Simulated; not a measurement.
Values are calculated unless marked as measured or tabulated.
The dubnium ion Db+ inside a hard spherical wall (all orbitals vanish at R), configuration held at [Rn] 5f14 6d2 7s2 and not refilled when levels cross. Code: a radial shooting solver on a logarithmic mesh with Libxc functionals. Model: scalar-relativistic Kohn-Sham, LDA (Slater exchange, VWN5 correlation), spin-polarised, spherical densities, point nucleus; open shells are filled with parallel spins first (spin-orbit coupling, left out, can overturn this in heavy ions). Eigenvalues in eV for spin up, with the zero of energy where the potential of the charges vanishes at infinity; a dash marks a level that is unbound or too diffuse for the functional's potential to be trusted. A positive occupied level is held by the wall or, in an anion where self-interaction has pushed it up, behind a barrier. The pressure on the wall is -dE/dV.

| R (bohr) | E (hartree) | kinetic (hartree) | e(6p) | e(5f) | e(7s) | e(6d) | e(7p, empty) | e(7d, empty) | pressure (GPa) |
|---|---|---|---|---|---|---|---|---|---|
| free | -39500.4479 | 50181.729 | -46.153 | -32.424 | -14.083 | -11.342 | -6.962 | -2.123 | 0 |
| 8 | -39500.4470 | 50181.741 | -46.105 | -32.375 | -14.044 | -11.300 | -6.769 | -0.025 | 0.0539 |
| 7 | -39500.4433 | 50181.781 | -45.972 | -32.235 | -13.927 | -11.180 | -6.389 | 1.630 | 0.348 |
| 6 | -39500.4259 | 50181.934 | -45.542 | -31.780 | -13.502 | -10.779 | -5.307 | 4.940 | 2.20 |
| 4 | -39499.9936 | 50184.381 | -41.394 | -27.209 | -7.036 | -6.078 | 7.047 | 29.042 | 102 |
| 3.5 | -39499.4442 | 50187.068 | -38.447 | -23.855 | -0.487 | -2.039 | 18.065 | 46.408 | 314 |
| 2 | -39480.7515 | 50265.924 | 12.397 | 24.501 | 137.41 | 71.828 | 202.11 | 277.06 | 28600 |
| 1.5 | -39422.3192 | 50481.626 | 133.32 | 106.59 | 424.32 | 231.61 | 540.74 | 655.29 | 250000 |

Run times: 8 timed runs behind this took 0.28 to 0.34 s of wall time each (median 0.3 s), on one thread (processor not recorded).
